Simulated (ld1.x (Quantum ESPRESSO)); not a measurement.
Pseudopotential generation for Cf: PAW, PBE, scalar-relativistic.

The input file (ld1.x (Quantum ESPRESSO) 7.5):

```
&input
   title='Cf', zed=98., rel=1, dft='PBE', iswitch=3,
   config='[Rn] 5f10 6d0 7s2 7p0',
   nld=4, rlderiv=4.85, eminld=-6.0, emaxld=5.0, deld=0.02
 /
 &inputp
   pseudotype=3, lpaw=.true., tm=.true., lloc=-2, rcloc=2.10,
   nlcc=.true., new_core_ps=.true., rcore=1.40,
   which_augfun='BESSEL', rmatch_augfun=1.15,
   file_pseudopw='Cf.UPF', file_wfcaegen='ae.wfc', file_wfcncgen='nc.wfc', file_beta='beta', file_chi='chi', file_wfcusgen='us.wfc'
 /
8
6S  1  0   2.00   0.00  1.65  1.85  0.0
7S  2  0   2.00   0.00  1.65  1.85  0.0
6P  2  1   6.00   0.00  2.20  2.45  0.0
7P  3  1   0.00   0.00  2.20  2.45  0.0
6D  3  2   0.00   0.00  3.65  4.45  0.0
6D  3  2   0.00   0.55  3.65  4.45  0.0
5F  4  3  10.00   0.00  1.20  1.35  0.0
5F  4  3   0.00   4.05  1.20  1.35  0.0
 &test
   configts(1)='5f10 6s2 6p6 6d0 7s2 7p0'
 /
```

Command:

```bash
ld1.x < Cf.in > Cf.out
```

Output (shortened: banner, matrices, multipoles, cross overlaps and the repeated all-electron block are left out):

```
Program LD1 v.7.5
     --------------------------- All-electron run ----------------------------

     Cf
     scalar relativistic calculation

     atomic number is 98.00
     dft =PBE   lsd =0 sic =0 latt =0  beta=0.20 tr2=1.0E-14
     Exchange-correlation= PBE
                           (   1   4   3   4   0   0   0)
     mesh =1297 r(mesh) = 100.99111 a.u. xmin = -7.00 dx = 0.01250
     1 Ry =  13.60569312 eV, c = 137.03599908

     n l     nl                  e(Ry)          e(Ha)          e(eV)
     1 0     1S 1( 2.00)     -9983.7751     -4991.8875   -135836.1797
     2 0     2S 1( 2.00)     -1913.2494      -956.6247    -26031.0837
     2 1     2P 1( 6.00)     -1548.3192      -774.1596    -21065.9566
     3 0     3S 1( 2.00)      -492.6083      -246.3042     -6702.2776
     3 1     3P 1( 6.00)      -392.9127      -196.4563     -5345.8495
     4 0     4S 1( 2.00)      -129.9930       -64.9965     -1768.6454
     4 1     4P 1( 6.00)       -97.5570       -48.7785     -1327.3308
     3 2     3D 1(10.00)      -315.4545      -157.7273     -4291.9776
     5 0     5S 1( 2.00)       -29.5817       -14.7909      -402.4798
     5 1     5P 1( 6.00)       -19.2710        -9.6355      -262.1952
     4 2     4D 1(10.00)       -68.0646       -34.0323      -926.0661
     6 0     6S 1( 2.00)        -4.1377        -2.0688       -56.2961
     5 2     5D 1(10.00)        -9.2930        -4.6465      -126.4372
     4 3     4F 1(14.00)       -37.8599       -18.9299      -515.1096
     6 1     6P 1( 6.00)        -1.7742        -0.8871       -24.1397
     5 3     5F 1(10.00)        -0.2987        -0.1494        -4.0646
     6 2     6D 1( 0.00)        -0.0558        -0.0279        -0.7596
     7 0     7S 1( 2.00)        -0.2919        -0.1460        -3.9718
     7 1     7P 1( 0.00)        -0.0640        -0.0320        -0.8711

     final scf error:  7.7E-15 reached in  29 iterations

     Etot =  -65891.492463 Ry,  -32945.746231 Ha, -896499.425866 eV

     Ekin =   80038.556483 Ry,   40019.278241 Ha, 1088980.037511 eV
     Encl = -169161.545875 Ry,  -84580.772937 Ha,-2301560.081382 eV
     Eh   =   24292.088846 Ry,   12146.044423 Ha,  330510.706152 eV
     Exc  =   -1060.591917 Ry,    -530.295958 Ha,  -14430.088148 eV

     normalization and overlap integrals

     s(1S/1S) =  1.000000  <r> =   0.0124  <r2> =    0.0002  r(max) =   0.0072
     s(2S/2S) =  1.000000  <r> =   0.0519  <r2> =    0.0032  r(max) =   0.0435
     s(2P/2P) =  1.000000  <r> =   0.0494  <r2> =    0.0030  r(max) =   0.0379
     s(3S/3S) =  1.000000  <r> =   0.1341  <r2> =    0.0206  r(max) =   0.1243
     s(3P/3P) =  1.000000  <r> =   0.1401  <r2> =    0.0228  r(max) =   0.1291
     s(4S/4S) =  1.000000  <r> =   0.2886  <r2> =    0.0939  r(max) =   0.2767
     s(4P/4P) =  1.000000  <r> =   0.3140  <r2> =    0.1119  r(max) =   0.2982
     s(3D/3D) =  1.000000  <r> =   0.1278  <r2> =    0.0191  r(max) =   0.1057
     s(5S/5S) =  1.000000  <r> =   0.5887  <r2> =    0.3873  r(max) =   0.5641
     s(5P/5P) =  1.000000  <r> =   0.6671  <r2> =    0.4993  r(max) =   0.6313
     s(4D/4D) =  1.000000  <r> =   0.3247  <r2> =    0.1211  r(max) =   0.3020
     s(6S/6S) =  1.000000  <r> =   1.3011  <r2> =    1.8937  r(max) =   1.1794
     s(5D/5D) =  1.000000  <r> =   0.7732  <r2> =    0.6788  r(max) =   0.7065
     s(4F/4F) =  1.000000  <r> =   0.3156  <r2> =    0.1159  r(max) =   0.2567
     s(6P/6P) =  1.000000  <r> =   1.6599  <r2> =    3.1175  r(max) =   1.4406
     s(5F/5F) =  1.000000  <r> =   1.2030  <r2> =    1.8385  r(max) =   0.8737
     s(6D/6D) =  1.000000  <r> =   4.0011  <r2> =   20.7498  r(max) =   2.4352
     s(7S/7S) =  1.000000  <r> =   3.9391  <r2> =   17.6986  r(max) =   3.2872
     s(7P/7P) =  1.000000  <r> =   6.4068  <r2> =   47.6895  r(max) =   5.0913

     ------------------------ End of All-electron run ------------------------

     --------------------- Generating PAW atomic setup --------------------

      Generating local potential from pseudized AE potential:
      Matching radius rcloc =   2.1000
      Enforcing V''(0)=0 (lloc=-2)

      Local pseudo, rcloc= 2.096 Estimated cut-off energy=     7.41 Ry

      Computing core charge for nlcc:

       r > 1.40 : true rho core
      Core charge pseudized with two Bessel functions
      Integrated core pseudo-charge :  10.15
      Wfc-us  6S rcutus= 1.850  Estimated cut-off energy=    15.74 Ry
      Wfc-us  7S rcutus= 1.850  Estimated cut-off energy=    30.03 Ry
      Wfc-us  6P rcutus= 2.435  Estimated cut-off energy=    14.26 Ry
      Wfc-us  7P rcutus= 2.435  Estimated cut-off energy=    25.51 Ry
      Wfc-us  6D rcutus= 4.437  Estimated cut-off energy=     5.82 Ry
      Wfc-us  6D rcutus= 4.437  Estimated cut-off energy=    10.97 Ry
      Wfc-us  5F rcutus= 1.336  Estimated cut-off energy=    88.17 Ry
      Wfc-us  5F rcutus= 1.336  Estimated cut-off energy=   137.52 Ry

     Required augmentation: BESSEL   radius:    1.150000
     Suggested rho cutoff for augmentation: 116.84 Ry

     Estimated PAW energy =-1274.575504 Ryd

     ------------------- End of pseudopotential generation -------------------

     Computing logarithmic derivative in   4.87345
     Computing logarithmic derivative in   4.87345
     Computing the partial wave expansion
     R is outside the sphere for l=    0 j= 0.00
     R is outside the sphere for l=    0 j= 0.00
     R is outside the sphere for l=    1 j= 0.00
     R is outside the sphere for l=    1 j= 0.00
     R is outside the sphere for l=    2 j= 0.00
     R is outside the sphere for l=    2 j= 0.00
     R is outside the sphere for l=    3 j= 0.00
     R is outside the sphere for l=    3 j= 0.00

     ---------------------- Testing the pseudopotential ----------------------

     Cf
     scalar relativistic calculation

     atomic number is 98.00   valence charge is 20.00
     dft = SLA  PW   PBX  PBC   lsd =0 sic =0 latt =0  beta=0.20 tr2=1.0E-14
     mesh =1297 r(mesh) = 100.99111 xmin = -7.00 dx = 0.01250

     n l     nl             e AE (Ry)        e PS (Ry)    De AE-PS (Ry)
     4 3     5F   1(10.00)       -0.29874       -0.29868       -0.00006
     1 0     6S   1( 2.00)       -4.13769       -4.13766       -0.00003
     2 1     6P   1( 6.00)       -1.77423       -1.77420       -0.00003
     3 2     6D   1( 0.00)       -0.05583       -0.05584        0.00001
     2 0     7S   1( 2.00)       -0.29192       -0.29192       -0.00001
     3 1     7P   1( 0.00)       -0.06403       -0.06403       -0.00000

     eps = 3.3E-15  iter =  8

     Etot =  -65891.492463 Ry,  -32945.746231 Ha, -896499.425866 eV
     Etotps = -1274.575505 Ry,    -637.287753 Ha,  -17341.483187 eV

     Ekin =     511.769231 Ry,     255.884615 Ha,    6962.975100 eV
     Encl =    -963.196464 Ry,    -481.598232 Ha,  -13104.955510 eV
     Ehrt =     237.443795 Ry,     118.721898 Ha,    3230.587409 eV
     Ecxc =   -1060.592067 Ry,    -530.296033 Ha,  -14430.090186 eV
     (Ecc =     -19.887395 Ry,      -9.943697 Ha,    -270.581788 eV)

     ---------------------- End of pseudopotential test ----------------------
```

The ghost test of this file was not conclusive. Its overlap operator is not positive definite in a basis up to 400 Ry (lowest eigenvalue d -6.88), so the file is unfit for use: the generalised eigenproblem breaks down once the basis is large enough, and its test numbers describe a broken file.

Generation and configuration tests took about 2.3 s on one core of a shared server CPU.

Transferability test of the new file with ld1.x, input:

```
&input
   title='Cf', zed=98., rel=1, dft='PBE', iswitch=2,
   config='[Rn] 5f10 6d0 7s2 7p0'
 /
 &test
   file_pseudo='Cf.UPF', nconf=8,
   configts(1)='5f10 6s2 6p6 6d0 7s2 7p0',
   configts(2)='5f10 6s2 6p6 6d0 7s1 7p0',
   configts(3)='5f10 6s2 6p6 6d0 7s0 7p0',
   configts(4)='5f9 6s2 6p6 6d0 7s0 7p0',
   configts(5)='5f10 6s2 6p6 6d0 7s1 7p1',
   configts(6)='5f9 6s2 6p6 6d1 7s2 7p0',
   configts(7)='5f10 6s2 6p6 6d0 7s0 7p2',
   configts(8)='5f10 6s2 6p6 6d1 7s1 7p0'
 /
```

```bash
ld1.x < Cf.test.in > Cf.test.out
```

Pseudopotential blocks of its output, shortened (energy terms left out; the distinct warnings before each block abridged to one line each):

```
     ---------------------- Testing the pseudopotential ----------------------

     n l     nl             e AE (Ry)        e PS (Ry)    De AE-PS (Ry)
     4 3     5F   1(10.00)       -0.29874       -0.29868       -0.00006
     1 0     6S   1( 2.00)       -4.13769       -4.13766       -0.00003
     2 1     6P   1( 6.00)       -1.77423       -1.77420       -0.00003
     3 2     6D   1( 0.00)       -0.05583       -0.05584        0.00001
     2 0     7S   1( 2.00)       -0.29192       -0.29192       -0.00001
     3 1     7P   1( 0.00)       -0.06403       -0.06403       -0.00000

     eps = 3.2E-15  iter =  8

     Etot =  -65891.492463 Ry,  -32945.746231 Ha, -896499.425865 eV
     Etotps = -1274.575505 Ry,    -637.287753 Ha,  -17341.483187 eV

     ---------------------- End of pseudopotential test ----------------------

          Warning: n=3, l=2 expected 0 nodes, found 1
     ---------------------- Testing the pseudopotential ----------------------

     n l     nl             e AE (Ry)        e PS (Ry)    De AE-PS (Ry)
     4 3     5F   1(10.00)       -0.78550       -0.78567        0.00017
     1 0     6S   1( 2.00)       -4.62806       -4.62788       -0.00018
     2 1     6P   1( 6.00)       -2.26369       -2.26374        0.00005
     3 2     6D   1( 0.00)       -0.47340       -0.47254       -0.00086
     2 0     7S   1( 1.00)       -0.68737       -0.68735       -0.00002
     3 1     7P   1( 0.00)       -0.37630       -0.37624       -0.00006

     eps = 5.0E-15  iter = 13

     Etot =  -65891.007901 Ry,  -32945.503950 Ha, -896492.833064 eV
     Etotps = -1274.090547 Ry,    -637.045274 Ha,  -17334.884999 eV
     dEtot_ae =       0.484562 Ry
     dEtot_ps =       0.484958 Ry,   Delta E=      -0.000396 Ry

     ---------------------- End of pseudopotential test ----------------------

          ---------------------- Testing the pseudopotential ----------------------

     n l     nl             e AE (Ry)        e PS (Ry)    De AE-PS (Ry)
     4 3     5F   1(10.00)       -1.34745       -1.34789        0.00044
     1 0     6S   1( 2.00)       -5.19505       -5.19478       -0.00027
     2 1     6P   1( 6.00)       -2.82602       -2.82622        0.00020
     3 2     6D   1( 0.00)       -0.96384       -0.96384        0.00000
     2 0     7S   1( 0.00)       -1.13041       -1.13041       -0.00000
     3 1     7P   1( 0.00)       -0.72983       -0.72972       -0.00011

     eps = 7.6E-15  iter = 17

     Etot =  -65890.101705 Ry,  -32945.050853 Ha, -896480.503644 eV
     Etotps = -1273.183714 Ry,    -636.591857 Ha,  -17322.546903 eV
     dEtot_ae =       1.390758 Ry
     dEtot_ps =       1.391791 Ry,   Delta E=      -0.001034 Ry

     ---------------------- End of pseudopotential test ----------------------
```

The test run then stopped with an error in new_paw_hamiltonian: “negative rho”.
